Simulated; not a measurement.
Species: Ca. Configuration: [Ar] 4s2. Method: scalar-relativistic Kohn-Sham, PBE, spin-polarised, spherical densities, point nucleus; computed with a radial shooting solver on a logarithmic mesh with Libxc functionals.

Radial electron density D(r) = 4 pi r^2 rho(r):

| r (bohr) | D(r) (e/bohr) |
|---|---|
| 0.002512 | 0.4095 |
| 0.003297 | 0.6796 |
| 0.004328 | 1.117 |
| 0.005681 | 1.812 |
| 0.007456 | 2.891 |
| 0.009787 | 4.512 |
| 0.01285 | 6.839 |
| 0.01686 | 9.981 |
| 0.02213 | 13.87 |
| 0.02905 | 18.07 |
| 0.03813 | 21.68 |
| 0.05005 | 23.50 |
| 0.0657 | 22.65 |
| 0.08624 | 19.72 |
| 0.1132 | 17.24 |
| 0.1486 | 18.11 |
| 0.1966 | 22.25 |
| 0.258 | 24.63 |
| 0.3387 | 20.70 |
| 0.4446 | 12.33 |
| 0.5835 | 6.598 |
| 0.7659 | 6.569 |
| 1.005 | 7.788 |
| 1.32 | 6.089 |
| 1.732 | 2.965 |
| 2.274 | 1.142 |
| 2.984 | 0.7017 |
| 3.917 | 0.5734 |
| 5.141 | 0.3124 |
| 6.749 | 0.09435 |
| 8.858 | 0.01466 |
| 11.63 | 0.0009740 |

D(r) has 3 maxima, at r = 0.0529, 0.254, 1.01 bohr, and minima at 0.123, 0.658 bohr, inside which lie 2.15, 10.33 electrons.

The calculation behind this took 0.13 s of wall time on one thread (processor not recorded).
